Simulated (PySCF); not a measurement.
Species: C₅H₄N₃ (doublet state).
Cartesian coordinates in Å at the GFN2-xTB level; atoms count from 1:
```xyz
12
C5H4N3 angstrom
N      3.5292   -0.4286    0.2401
C      2.3802   -0.5197    0.1687
C      1.0092   -0.6689    0.0902
C      0.1355    0.4210   -0.0333
C      0.6922    1.7244   -0.0911
N      1.1239    2.7845   -0.1388
C     -1.2473    0.3478   -0.1010
N     -1.9647   -0.7929   -0.0669
H      0.6322   -1.6811    0.1297
H     -1.8148    1.2615   -0.1983
H     -1.5069   -1.6800    0.0510
H     -2.9674   -0.7686   -0.0763
```

The hyperfine couplings belong to this conformer and change with its torsions.

Identity: `N#C/C=C(\C#N)[CH]N` [radical].

Theory: UKS B3LYP, pcH-1 on C H N, non-relativistic, mean-field spin-orbit, GIAO in PySCF 2.14.0. The structure is a single GFN2-xTB conformer in the gas phase; no vibrational or solvent corrections. The geometry wasn't refined by DFT: couplings that depend on bond lengths, twists or pyramidal angles can differ widely from those at the functional's own minimum. The SCF solution wasn't tested for stability.

(1) What is the g tensor, term by term?

(2) What are the electron Larmor frequencies g μB B/h along the three axes at 340 mT?

(3) At 9.465 GHz, how far is the centre of the isotropic spectrum from where a free electron (g = 2.002319) resonates?

(4) In a frozen sample, at which fields do the three g values resonate at 9.5, 34, 94 and 263 GHz (hyperfine left aside), and which band first spreads them over more than twice a line width of 0.5 mT?

Results:

(1) 
```json
{"Δg (ppm)": "relativistic mass correction", "1": "-180", "2": "-180", "3": "-180"}
{"Δg (ppm)": "gauge correction", "1": "-5", "2": "39", "3": "37"}
{"Δg (ppm)": "orbital Zeeman/spin–orbit", "1": "43", "2": "943", "3": "1194"}
{"Δg (ppm)": "total", "1": "-142", "2": "802", "3": "1051"}
```

So g = 2.00218, 2.00312, 2.00337 and g_iso = 2.00289; the tensor is rhombic: the two nearest values differ by 21 % of g3 − g1. Axes: g1 is normal to the molecular plane and g3 points within 4° of the C3–C4 bond.

(2) 9.5278, 9.5323, 9.5335 GHz for g1, g2 and g3, a range of 5.7 MHz.

(3) B = hν/(g μB) with μB/h = 13.99624 MHz/mT gives 337.73 mT for the free electron and 337.64 mT at g_iso, 0.10 mT lower.

(4) 
| band | GHz | B(g3) mT | B(g2) mT | B(g1) mT | spread mT |
| --- | --- | --- | --- | --- | --- |
| X | 9.5 | 338.81 | 338.85 | 339.01 | 0.20 |
| Q | 34.0 | 1212.57 | 1212.72 | 1213.29 | 0.72 |
| W | 94.0 | 3352.39 | 3352.81 | 3354.39 | 2.00 |
| J | 263.0 | 9379.57 | 9380.74 | 9385.16 | 5.59 |

The spread grows in proportion to the frequency. W band is the first where it exceeds 1.0 mT.

The largest Mulliken spin populations are on C3 (+0.58), C7 (+0.34), N1 (+0.26) and C2 (-0.15). Three atoms exceed +0.15. The positive populations add up to 1.32 and the negative ones to -0.32, together 2S = 1. The angles at C3 add up to 360.0°, so it is planar.

The HOMO–LUMO gaps are 4.54 eV among the α and 4.18 eV among the β orbitals.

The SMILES draws the unpaired electron on C7; the largest computed Mulliken spin population is on C3 (0.58 against 0.34).

Time and hardware: the PySCF run behind this (12 atoms in its input) took 43 s of wall time on one thread of Arm Neoverse V2, with a peak memory of 0.92 GiB. The host was shared with other jobs.
